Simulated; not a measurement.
Reactions of H8OSSi3 (`[SiH3][SiH2]O[SiH2]S`).

Program: an electronic-structure code. Geometries: PBE0-D4/def2-TZVP. ΔE: electronic, gas phase. CCSD(T)/CBS is the MP2 limit (def2-TZVPP, def2-QZVPP) plus CCSD(T) − MP2 in def2-TZVPP, frozen cores. This one scheme is used for every species. Functionals use def2-TZVPP. Each species was taken in one conformer, which may not be the lowest.

```tsv
reaction	CCSD(T)/CBS(def2) (eV)
`[SiH3][SiH2]O[SiH2]S` + `OBF` → `FBO[SiH2][SiH3]` + `O[SiH2]S`	0.18
`[SiH3][SiH2]O[SiH2]S` + H–F → `F[SiH3]` + `[SiH3]O[SiH2]S`	?
`[SiH3][SiH2]O[SiH2]S` + H–F → `F[SiH2]O[SiH2][SiH3]` + H₂S	-0.86
`[SiH3][SiH2]O[SiH2]S` + `BCOC` → `BC([SiH3])OC` + `[SiH3]O[SiH2]S`	0.00
`[SiH3][SiH2]O[SiH2]S` + `NCF` → `FCN[SiH2][SiH3]` + `O[SiH2]S`	0.63
`[SiH3][SiH2]O[SiH2]S` + NH₃ → `N[SiH2]O[SiH2][SiH3]` + H₂S	0.00
`[SiH3][SiH2]O[SiH2]S` + `[SiH3]S` → `[SiH3]S[SiH2]S` + `O[SiH2][SiH3]`	?
`[SiH3][SiH2]O[SiH2]S` → `O[SiH2][SiH3]` + `[SiH]S`	2.93
`[SiH3][SiH2]O[SiH2]S` + `C[SiH2]N` → `C[SiH2]N[SiH3]` + `[SiH3]O[SiH2]S`	-0.64
`[SiH3][SiH2]O[SiH2]S` + H₂ → `[SiH3]O[SiH2][SiH3]` + H₂S	?
```

Question: Fill in the missing values. (An estimate is asked.)

Answer: The calculation gave: `[SiH3][SiH2]O[SiH2]S` + H–F → `F[SiH3]` + `[SiH3]O[SiH2]S`: -1.35 eV; `[SiH3][SiH2]O[SiH2]S` + `[SiH3]S` → `[SiH3]S[SiH2]S` + `O[SiH2][SiH3]`: +0.53 eV; `[SiH3][SiH2]O[SiH2]S` + H₂ → `[SiH3]O[SiH2][SiH3]` + H₂S: +0.53 eV.

Largest T1 diagnostic: 0.016, for `[SiH]S`.

Wall-clock times of runs on species here: CCSD(T)/def2-TZVPP single point (23 runs), 0.1 s to 16 min each. They ran on 2 to 4 threads of various AMD EPYC, Arm Neoverse and Intel Xeon processors (where recorded), plus one NVIDIA H100 GPU for 2 of the runs. Some shared hosts and GPUs; development build.
